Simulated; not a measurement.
Ideal-gas functions of CH5AlOS, SMILES `C[S][AlH][OH]` at 298.15 K and 1 bar, from a frequency run at PBE0-D4/def2-TZVP.

Molar mass 92.1 g/mol, point group Cs (symmetry number 1), electronic degeneracy 1, moments of inertia 38.252, 226.774, 261.841 u Å². Harmonic wavenumbers (cm⁻¹, unscaled): 75, 114, 137, 227, 334, 489, 492, 597, 676, 724, 871, 975, 984, 1353, 1469, 1479, 1963, 3064, 3152, 3163, 3968.

Use S(trans) = R[1.5 ln M + 2.5 ln T − 1.1517]; rotational temperatures θ = 24.2544 K / I; S(rot) = R[ln(√π/σ · √(T³/θAθBθC)) + 1.5]; for each mode x = 1.438777 ν̃/T, S = R[x/(eˣ − 1) − ln(1 − e⁻ˣ)] and H = RT x/(eˣ − 1); 1 cm⁻¹ = 0.0119627 kJ/mol; R = 8.31446 J/(mol·K).

Problem. By hand: the entropy, in J/(mol·K).

Solution. Translation 165.3. Rotation: θ = 0.6341, 0.107, 0.0926 K, giving 109.4. Vibration, mode by mode: 16.81, 13.39, 11.90, 7.96, 5.19, 2.87, 2.84, 1.90, 1.41, 1.17, 0.66, 0.43, 0.42, 0.09, 0.06, 0.05, 0.01, 0.00, 0.00, 0.00, 0.00, in all 67.2. Electronic 0.0. Sum 341.9 J/(mol·K).

Problem. By hand: H − E and G − E in kJ/mol, counted from the electronic energy.

Solution. Zero-point energy ½ × 26306 × 0.0119627 = 157.3; thermal vibration 10.7; translation, rotation and pV give 4 RT = 9.9. H − E = 177.9 kJ/mol, and G − E = 177.9 − 298.15 × 341.9/1000 = 76.0 kJ/mol.

Vibration gives 20 % of the entropy, 42.1 J/(mol·K) of it from the modes under 150 cm⁻¹: soft modes count most, and the harmonic formula is weakest for them. The sum counts one conformer and one mirror image; others add a mixing term.

Wall-clock times of runs on this molecule (9 atoms): PBE0-D4/def2-TZVP relaxation, 26 s; PBE0-D4/def2-TZVP vibrational analysis, 2.5 min. They ran on 2 threads of Arm Neoverse V1. The hosts were shared, and the program was a development build.
